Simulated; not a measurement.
Values are calculated unless marked as measured or tabulated.
All-electron atom: Yb3+ in [Kr] 4d10 4f13 5s2 5p5.5 5f0.5 (fractional occupations, a model configuration). Code: a radial shooting solver on a logarithmic mesh with Libxc functionals. Model: Dirac Kohn-Sham, LDA (Slater exchange, Perdew-Wang correlation), spin-unpolarised, spherical densities, finite nucleus; open shells fill j = l - 1/2 first; Fermi nuclear charge, rms radius 5.3108 fm.

Normalised radial functions P(r) = r R(r) (large component), r in bohr:

```
   r/bohr * 5s1/2, o 4f5/2, + 5f5/2 (the largest magnitude, 1.19, reaches the edge; | marks zero, & curves that meet)
 0.002528                             & *
 0.002944                             &  *
 0.003454                             &  *
 0.004054                             &  *
 0.004757                             &  *
 0.005538                             &   *
 0.006499                             &   *
 0.007626                             &   *
 0.008878                             &   *
  0.01042                             &   *
  0.01223                             &   *
  0.01435                             &  *
   0.0167                             & *
   0.0196                             &*
    0.023                             &
  0.02678                            *&
  0.03143                          *  &
  0.03688                         *   &
  0.04328                        *    &
  0.05038                       *     &
  0.05912                       *     +o
  0.06938                        *    +o
  0.08077                          *  + o
  0.09478                             & o
   0.1112                             +   &
   0.1305                             |+   o *
    0.152                             |+      o*
   0.1783                             |+       *o
   0.2093                             | +  *        o
   0.2436                             * +              o
   0.2859                       *     |  +                 o
   0.3355                  *          |  +                    o
   0.3937                *            |  +                      o
   0.4583                  *          |  +                       o
   0.5379                         *   |  +                       o
   0.6312                             |  + *                   o
   0.7348                             | +           *        o
   0.8623                             |+                  o*
    1.012                             +               o        *
    1.188                            +|            o          *
    1.382                           + |         o         *
    1.622                         +   |      o       *
    1.904                        +    |    o    *
    2.216                      +      |  o *
    2.601                    +        | o*
    3.052                   +         |&
    3.582                  +          &
     4.17                 +           &
    4.893                  +          &
    5.742                    +        &
    6.685                      +      &
    7.845                         +   &
    9.206                           + &
     10.8                            +&
    12.58                             &
    14.76                             &
```

5s1/2: eigenvalue -90.294 eV, 4 radial nodes at r = 0.0236, 0.0941, 0.245, 0.578 bohr, <r> = 1.18 bohr, 90 % of the charge inside 1.70 bohr. 4f5/2: eigenvalue -41.648 eV, 0 radial nodes, <r> = 0.720 bohr, 90 % of the charge inside 1.23 bohr. 5f5/2: eigenvalue -10.850 eV, 1 radial node at r = 1.06 bohr, <r> = 4.52 bohr, 90 % of the charge inside 6.64 bohr.

Timing: the calculation behind this took 0.16 s of wall time on one thread of Arm Neoverse V2. The host was shared, so the time is rough.
